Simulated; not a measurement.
Ideal-gas functions of `F[SiH2]CBr` at 400 K and 1 bar, from a frequency run at PBE0-D4/def2-TZVP.

Molar mass 143.03 g/mol, point group C1 (symmetry number 1), electronic degeneracy 1, moments of inertia 58.462, 330.824, 364.276 u Å². Harmonic wavenumbers (cm⁻¹, unscaled): 74, 141, 264, 509, 624, 704, 737, 772, 872, 932, 956, 1079, 1155, 1413, 2232, 2266, 3095, 3162.

Use S(trans) = R[1.5 ln M + 2.5 ln T − 1.1517]; rotational temperatures θ = 24.2544 K / I; S(rot) = R[ln(√π/σ · √(T³/θAθBθC)) + 1.5]; for each mode x = 1.438777 ν̃/T, S = R[x/(eˣ − 1) − ln(1 − e⁻ˣ)] and H = RT x/(eˣ − 1); 1 cm⁻¹ = 0.0119627 kJ/mol; R = 8.31446 J/(mol·K).

By hand: the entropy, in J/(mol·K).

Translation 176.9. Rotation: θ = 0.4149, 0.0733, 0.0666 K, giving 117.7. Vibration, mode by mode: 19.34, 14.05, 9.05, 4.36, 3.14, 2.51, 2.28, 2.07, 1.55, 1.31, 1.22, 0.85, 0.68, 0.32, 0.02, 0.02, 0.00, 0.00, in all 62.8. Electronic 0.0. Sum 357.4 J/(mol·K).

By hand: H − E and G − E in kJ/mol, counted from the electronic energy.

Zero-point energy ½ × 20987 × 0.0119627 = 125.5; thermal vibration 13.4; translation, rotation and pV give 4 RT = 13.3. H − E = 152.2 kJ/mol, and G − E = 152.2 − 400 × 357.4/1000 = 9.2 kJ/mol.

Vibration gives 18 % of the entropy, 33.4 J/(mol·K) of it from the modes under 150 cm⁻¹: soft modes count most, and the harmonic formula is weakest for them. The sum counts one conformer and one mirror image; others add a mixing term.

Wall-clock times of runs on this molecule (8 atoms): PBE0-D4/def2-TZVP relaxation, 20 s; PBE0-D4/def2-TZVP vibrational analysis, 88 s. They ran on 4 threads of Arm Neoverse V2. The hosts were shared with other jobs. The program was a development build.
